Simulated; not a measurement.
Values are calculated unless marked as measured or tabulated.
Question: Mean orbital radii <r> (bohr) of the mendelevium ion Md3+, [Rn] 5f12, of relativity; Dirac values are averaged over j with weights 2j + 1. Spin-unpolarised spherical Kohn-Sham, PBE, point nucleus unless stated (finite: rms radius 5.8921 fm), a radial shooting solver on a logarithmic mesh with Libxc functionals. A level marked "c x" has the speed of light scaled by that factor and shares open shells by 2j + 1; other Dirac levels either fill j = l - 1/2 first or share by 2j + 1.

| shell | non-rel. |
|---|---|
| 4s | 0.3236 |
| 4p | 0.3215 |
| 4d | 0.3145 |
| 4f | 0.2953 |
| 5s | 0.6515 |
| 5p | 0.6736 |
| 5d | 0.7318 |
| 6s | 1.465 |
| 6p | 1.631 |
| 5f | 0.9634 |
| 6d (empty) | 2.225 |
| 7s (empty) | 3.335 |

Give the values at the level "Dirac, low j first".

Answer: 
shell       Dirac, low j first  change of magnitude (%)
4s                      0.2741                   -15.31
4p                      0.2973                    -7.54
4d                      0.3104                    -1.30
4f                      0.3001                    +1.62
5s                      0.5558                   -14.68
5p                      0.6270                    -6.91
5d                      0.7298                    -0.27
6s                       1.217                   -16.95
6p                       1.515                    -7.12
5f                       1.039                    +7.87
6d (empty)               2.299                    +3.33
7s (empty)               2.891                   -13.30

Of two timed runs behind this, the shorter took 0.15 s of wall time and the longer 0.24 s, on one thread (processor not recorded).
